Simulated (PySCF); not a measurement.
Species: Cu(PH3)(CN), CH₃CuNP (singlet state).
Cartesian coordinates in Å at the PBE0-D3(BJ)/def2-SVP level; atoms count from 1:
```xyz
7
CH3CuNP angstrom
Cu     0.002    0.014   -0.857
P     -0.004   -0.012    1.354
H     -0.950   -0.826    2.028
H     -0.228    1.198    2.057
H      1.164   -0.438    2.037
C      0.007    0.029   -2.727
N      0.009    0.035   -3.892
```

Method: TDDFT CAM-B3LYP/def2-SVPD, vertical, gas phase, core orbitals frozen in the response (PySCF).

Ground-to-excited transition dipoles (e·a0, same axes as the geometry; the sign carries no meaning), for the states with f of 0.002 or more among the lowest 11:

```csv
state,E (hartree),μx,μy,μz
S1,0.1946,-0.068,0.604,0.004
S2,0.1947,0.604,0.068,0.002
S8,0.2186,0.043,-0.410,-0.011
S9,0.2186,0.411,0.043,0.002
S10,0.2209,-0.002,-0.011,0.987
S11,0.2406,0.003,0.004,-0.938
```

**Question.** Work out the oscillator strengths.

**Answer.** f = (2/3) ΔE |μ|² with ΔE in hartree (27.2114 eV).

```csv
state,|μ|² (au),|μ| (D),f
S1,0.369,1.54,0.048
S2,0.369,1.54,0.048
S8,0.170,1.05,0.025
S9,0.171,1.05,0.025
S10,0.974,2.51,0.143
S11,0.880,2.38,0.141
```

**Question.** What is the point group, and which symmetry does each of these states have?

**Answer.** C3v. The ground state is totally symmetric, so the direction of μ fixes the label. Polarised along the main axis, so A1: S10 and S11. Polarised across the main axis, so E: S1, S2, S8 and S9.

**Question.** What angle do the transition dipoles of S10 and S11 make?

**Answer.** |cos θ| = |μa·μb| / (|μa| |μb|) = 1.00, so θ ≈ 0° (taken between 0 and 90°, since the signs are arbitrary).

**Question.** How is the summed strength of these states shared among x, y and z?

**Answer.** (2/3) Σ ΔE μα² gives 0.073 for x, 0.073 for y and 0.285 for z, 0.430 in all.

S1/S2 and S8/S9 coincide within about 0.01 eV; within a degenerate level the directions of the single components are arbitrary.

All these states lie below the vertical ionisation energy of 10.12 eV (ΔSCF).

On Arm Neoverse V1, one thread, shared host, this took 55 s wall.
